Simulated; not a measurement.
All-electron atom: Pu42+ in [Kr] 4d10 4f6.

All-electron calculation, scalar-relativistic Kohn-Sham, exchange-only LDA, spin-polarised, spherical densities, point nucleus; open shells are filled with parallel spins first (spin-orbit coupling, left out, can overturn this in heavy ions). Program: a radial shooting solver on a logarithmic mesh with Libxc functionals.

Energy parts (hartree):
part                   energy
total             -28500.6525
kinetic            34069.4225
electron-nucleus  -69202.5763
Hartree             7031.8938
exchange            -399.3925

Orbitals (lengths in bohr, moments of r in powers of bohr; <r^-3> diverges for s and p1/2):
orbital,occ.,eigenvalue (hartree),<1/r>,<r^4>,<r^-3>
1s up,1,-4558.472,128.0,1.740e-07,-
1s down,1,-4558.473,128.0,1.740e-07,-
2s up,1,-910.4445,30.15,0.00002358,-
2s down,1,-910.4219,30.15,0.00002357,-
2p up,3,-761.2686,24.82,0.00002199,52110
2p down,3,-761.2480,24.83,0.00002198,52110
3s up,1,-277.6301,11.12,0.0008176,-
3s down,1,-277.2567,11.14,0.0008151,-
3p up,3,-236.3607,9.640,0.0009846,12860
3p down,3,-235.9659,9.651,0.0009811,12900
3d up,5,-202.1303,8.920,0.0007546,1401
3d down,5,-201.8169,8.930,0.0007505,1405
4s up,1,-113.0807,5.079,0.01403,-
4s down,1,-112.5608,5.069,0.01409,-
4p up,3,-98.83725,4.498,0.01844,3859
4p down,3,-98.35463,4.488,0.01855,3838
4d up,5,-85.50278,4.139,0.02040,402.9
4d down,5,-85.02466,4.127,0.02057,400.2
4f up,6,-72.51190,3.863,0.01678,97.50
4f down,0,-71.95500,3.855,0.01703,97.13

The highest occupied level is 4f up at -1973.1 eV. The density falls to 0.001 e/bohr^3 at r = 0.95 bohr. Summed over all electrons, <r^2> = 3.109 bohr^2, which gives a Langevin (diamagnetic) susceptibility term of -2.46 x 10^-6 cm^3/mol.

Cost: the run behind this took 0.23 s of wall time on one thread (processor not recorded).
